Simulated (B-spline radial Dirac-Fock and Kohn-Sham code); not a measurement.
Radiative decay of the M4 hole in Cm

System: the free curium atom, configuration [Rn] 5f7 6d1 7s2.

The computed values come from a B-spline atomic structure program: independent-particle radiative and Coulomb Auger rates from relativistic LDA hole-state orbitals, with Dirac-Fock energies.

```
 line  multipole  energy (eV)  rate (s⁻¹)  share (%)
M4-N2         E1       2718.1    1.44e+13       3.92
M4-N3         E1       3013.5    1.19e+12      0.324
M4-N6         E1       3738.7    3.29e+14       89.8
M4-O2         E1       3912.6    3.44e+12      0.940
M4-O3         E1       3985.0    2.87e+11     0.0783
M4-P2         E1       4196.2    6.06e+11      0.165
M4-O6         E1       4225.2    1.72e+13       4.70
```

The listed lines hold 100.0 % of the radiative rate. The radiative width is 0.241 eV in the length form and 0.243 eV in the velocity form; the two differ because the transition energies are not eigenvalue differences of the potential that gave the orbitals.
